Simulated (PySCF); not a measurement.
The aim was a calculation of C₂F₆, triplet, at the geometry of the source list (a higher spin typed on purpose: for a closed-shell molecule this is an excited state) (in this run its highest filled SCF level lies above zero, so its values depend strongly on the basis, on diffuse functions most of all) with PySCF with HF/STO-3G.

Here is a job for PySCF.
```python
from pyscf import gto, scf

mol = gto.Mole()
mol.atom = '''
F     1.39660000   -0.29340000   -1.02660000
C     0.76480000   -0.07020000    0.11950000
Ff     1.25550000    1.03900000    0.65930000
F     1.01660000   -1.08260000    0.94070000
C    -0.76480000    0.07020000   -0.11950000
F    -1.01670000    1.08270000   -0.94060000
F    -1.25550000   -1.03900000   -0.65940000
F    -1.39660000    0.29330000    1.02660000
'''
mol.basis = 'sto-3g'
mol.charge = 0
mol.spin = 2
mol.verbose = 4
mol.build()

mf = scf.UHF(mol)
mf.kernel()
mf.analyze()
```

The log (banner, timings and long lists left out):

```
Traceback (most recent call last):
  File "input.py", line 18, in <module>
  File "site-packages/pyscf/gto/mole.py", line 2558, in build
  File "site-packages/pyscf/gto/mole.py", line 394, in format_atom
  File "site-packages/pyscf/gto/mole.py", line 394, in <listcomp>
  File "site-packages/pyscf/gto/mole.py", line 373, in str2atm
  File "site-packages/pyscf/data/elements.py", line 1218, in _atom_symbol
RuntimeError: Unsupported atom symbol FF
```

### Question
Why isn't this the intended calculation, and what should change?

### Answer
The element symbol of atom 3 was typed as Ff. The program stops before any SCF cycle: `RuntimeError: Unsupported atom symbol FF`. Mend: type F.
```diff
 mol.atom = '''
-F     1.39660000   -0.29340000   -1.02660000
-C     0.76480000   -0.07020000    0.11950000
-Ff     1.25550000    1.03900000    0.65930000
-F     1.01660000   -1.08260000    0.94070000
-C    -0.76480000    0.07020000   -0.11950000
-F    -1.01670000    1.08270000   -0.94060000
-F    -1.25550000   -1.03900000   -0.65940000
-F    -1.39660000    0.29330000    1.02660000
+    F     1.396600   -0.293400   -1.026600
+    C     0.764800   -0.070200    0.119500
+    F     1.255500    1.039000    0.659300
+    F     1.016600   -1.082600    0.940700
+    C    -0.764800    0.070200   -0.119500
+    F    -1.016700    1.082700   -0.940600
+    F    -1.255500   -1.039000   -0.659400
+    F    -1.396600    0.293300    1.026600
 '''
```
The mended run converges to -662.54572 Eh.
